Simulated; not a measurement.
Consider the formal exchange of groups at a B–Si bond: `B[SiH](B)CF` + `C=C[SiH2][SiH3]` → `BC(=C)[SiH2][SiH3]` + `B[SiH2]CF`.

Calculated with an electronic-structure code (gas phase, PBE0-D4/def2-TZVP geometries, no zero-point term in ΔE). CCSD(T)/CBS adds triple-zeta CCSD(T) − MP2 to the extrapolated MP2 energy (def2 sets, frozen cores). DFT in def2-TZVPP. B3LYP here is the variant with VWN-RPA as its local correlation; programs differ in this. One conformer a species, not always the lowest.

| level | ΔE (kJ/mol) | difference from CCSD(T)/CBS |
| --- | --- | --- |
| PBE-D4 | -31.4 | 8.3 |
| r2SCAN-D4 | -34.9 | 4.8 |
| B3LYP-D4 | -40.4 | -0.7 |
| B2PLYP | -41.9 | -2.2 |
| PBE | -30.1 | 9.6 |
| r2SCAN | -34.5 | 5.2 |
| SCS-MP2/def2-TZVPP | -46.6 | -6.9 |
| CCSD(T)/def2-TZVPP | -39.7 | 0.0 |
| HF/CBS(def2) | -47.2 | -7.5 |
| MP2/CBS(def2) | -47.7 | -8.0 |
| CCSD(T)/CBS | -39.7 | 0 |

Largest T1 diagnostic among the species: 0.014.

From PBE to PBE0 (25 % exact exchange), in def2-TZVPP and without D4, ΔE moves by −4.5 kJ/mol.

CCSD(T)/CBS has its own doubt, a few kJ/mol and more with outer-core shells, so smaller differences from it don't rank the levels.

Wall times of runs on species here (10 to 14 atoms): PBE-D4/def2-TZVPP single point (4 runs), 2 to 4.2 s each; CCSD(T)/def2-TZVPP single point (4 runs), 47 s to 17 min each. They ran on 2 to 4 threads of Arm Neoverse V1 or Arm Neoverse V2 (where recorded). Some hosts were shared with other jobs. The program was a development build.
